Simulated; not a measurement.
Task: The radon ion Rn26+, configuration [Kr] 4d10 4f14. Calculated with a radial shooting solver on a logarithmic mesh with Libxc functionals: scalar-relativistic Kohn-Sham, LDA (Slater exchange, Perdew-Wang correlation), spin-polarised, spherical densities, point nucleus. Some entries of the table are withheld. Estimate them.

orbital  occ.  eigenvalue (Ry)  <1/r> (bohr^-1)  r(max) (bohr)
1s          2        -7298.175            109.4       0.009122
2s          2        -1371.300            25.74        0.05341
2p          6        -1170.741            22.18        0.04490
3s          2        -374.0061            9.533         0.1507
3p          6              (1)            8.517         0.1518
3d         10        -263.1474            7.964         0.1236
4s          2        -126.0679            4.163         0.3361
4p          6              (2)            3.725         0.3558
4d         10        -86.78643            3.383         0.3589
4f         14        -64.43540            3.062         0.3140
5s          0        -58.89883            2.042         0.6786
5p          0        -52.11752              (3)         0.7324

Result: 
(1) 3p eigenvalue (Ry): -317.2855
(2) 4p eigenvalue (Ry): -107.3061
(3) 5p <1/r> (bohr^-1): 1.859

Run time: the calculation behind this took 0.32 s of wall time on one thread (processor not recorded).
